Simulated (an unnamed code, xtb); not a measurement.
One start relaxed at several levels (xtb for GFN2-xTB, else the unnamed code in def2-TZVPD; correlated levels with the program's default frozen cores; the unnamed code runs restricted): [SiH5]−, start shape: trigonal bipyramidal.

```xyz
6

Si     0.0000     0.0000     0.0000
H      0.4643     0.9842     1.0359
H     -0.4643    -0.9842    -1.0359
H     -0.0793     1.1053    -1.0145
H     -1.1959    -0.3285     0.8480
H      1.2752    -0.7768     0.1665
```
Charge -1, spin multiplicity 1.

Bonds are judged by distance (1.2 times the sum of covalent radii, 1.32 for bridging hydrogen, 1.5 where pieces are held stiffly; atoms across a flat four-ring of two O, N, S or halogen bridges, and doubly bridged s-block atoms, are not joined).

| level | first stationary point | lowering from it (kcal/mol) | final structure | point group | Si–H bonds (Å) | lowest mode (cm⁻¹) | rough cost (core-s, shared machine) |
|---|---|---|---|---|---|---|---|
| GFN2-xTB | minimum | 0.0 | same bonds, trigonal bipyramidal | D3h | 1.491 to 1.642 | 472 | - |
| HF | minimum | 0.0 | same bonds, trigonal bipyramidal | D3h | 1.518 to 1.623 | 605 | 10 |
| MP2 | minimum | 0.0 | same bonds, trigonal bipyramidal | D3h | 1.523 to 1.612 | 548 | 30 |
| CCSD(T) | minimum | 0.0 | same bonds, trigonal bipyramidal | D3h | 1.529 to 1.618 | 530 | 200 |
